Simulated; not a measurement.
Values are calculated unless marked as measured or tabulated.
Bi+, 82 electrons, occupied as [Xe] 4f14 5d9 6s2 6p3 (not the ground configuration).

Level of theory: scalar-relativistic Kohn-Sham, XLYP, spin-polarised, spherical densities, point nucleus; open shells are filled with parallel spins first (spin-orbit coupling, left out, can overturn this in heavy ions) (a radial shooting solver on a logarithmic mesh with Libxc functionals).

Energy parts (Ry):
total: -43063.6426
kinetic: 48870.0886
electron-nucleus: -107581.3375
Hartree: 16440.0383
exchange-correlation: -792.4320

Orbitals (lengths in bohr, moments of r in powers of bohr; <r^-3> diverges for s and p1/2; r(90%) holds 90 % of the orbital's charge):
orbital	occ.	eigenvalue (Ry)	<r^-3>	r(90%)	<r>
1s up	1	-6667.579	-	0.0290	0.01578
1s down	1	-6667.575	-	0.0290	0.01578
2s up	1	-1198.852	-	0.103	0.06645
2s down	1	-1198.842	-	0.103	0.06645
2p up	3	-1025.415	31060	0.0988	0.06054
2p down	3	-1025.405	31060	0.0988	0.06054
3s up	1	-290.1747	-	0.252	0.1715
3s down	1	-290.1690	-	0.252	0.1715
3p up	3	-240.6433	7239	0.260	0.1737
3p down	3	-240.6368	7239	0.260	0.1737
3d up	5	-190.9724	871.6	0.244	0.1575
3d down	5	-190.9636	871.6	0.244	0.1575
4s up	1	-67.39658	-	0.540	0.3770
4s down	1	-67.38421	-	0.540	0.3770
4p up	3	-51.17232	1793	0.583	0.4026
4p down	3	-51.16032	1793	0.583	0.4026
4d up	5	-32.65410	191.5	0.628	0.4225
4d down	5	-32.64034	191.5	0.628	0.4224
5s up	1	-12.63750	-	1.18	0.8287
5s down	1	-12.57878	-	1.18	0.8281
4f up	7	-12.26233	39.37	0.698	0.4409
4f down	7	-12.24575	39.40	0.697	0.4406
5p up	3	-8.05840	347.5	1.36	0.9433
5p down	3	-7.99225	348.5	1.35	0.9423
5d up	5	-2.93899	25.31	1.81	1.210
5d down	4	-2.85871	25.55	1.80	1.204
6s up	1	-1.82769	-	2.97	2.059
6s down	1	-1.70226	-	2.99	2.060
6p up	3	-0.97956	36.71	3.88	2.649
6p down	0	-0.86090	34.88	4.05	2.728

The highest occupied level is 6p up at -13.328 eV. The density falls to 0.001 e/bohr^3 at r = 4.38 bohr. Spin moment in Bohr magnetons: 4.

The calculation behind this took 0.32 s (wall time) on one thread (processor not recorded).
